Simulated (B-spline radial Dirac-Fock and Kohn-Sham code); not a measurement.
The He-like isoelectronic sequence (2 electrons), Z = 79 to 91

Model: Dirac-Fock energy differences between relaxed states, corrected for Breit and QED terms. Program: an atomic code on a B-spline grid. Binding energies in eV, tabulated ground configurations (1s2 throughout). Correlation and solid-state effects are left out.

```csv
ion,outermost level,NIST ionisation energy
Au⁷⁷⁺,91510.4 (1s),91515.8 ± 0.3
Hg⁷⁸⁺,94119.1 (1s),94124.7 ± 0.3
Tl⁷⁹⁺,96777.5 (1s),96783.2 ± 0.3
Pb⁸⁰⁺,?,?
Bi⁸¹⁺,102245.7 (1s),102251.8 ± 0.4
Po⁸²⁺,105057.2 (1s),105064.3 ± 0.4
At⁸³⁺,107923.6 (1s),107930 ± 0.4
Rn⁸⁴⁺,110839.7 (1s),110846.3 ± 0.5
Fr⁸⁵⁺,113815.1 (1s),113821.9 ± 0.5
Ra⁸⁶⁺,116846.5 (1s),116853.5 ± 0.5
Ac⁸⁷⁺,119938.5 (1s),119945.7 ± 0.6
Th⁸⁸⁺,123083.5 (1s),123091 ± 0.6
Pa⁸⁹⁺,126297.2 (1s),126304.8 ± 0.7
```

Question: Fill in the row of Pb⁸⁰⁺.

Answer: outermost 99485.9 (1s), NIST 99491.8 ± 0.3 eV.

NIST's values are for the lowest levels; a dash marks a value that is missing or belongs to another shell. Their kind here: theoretical. 

Values without a named source are computed, but for edge energies of neutral atoms, which are taken from tables.
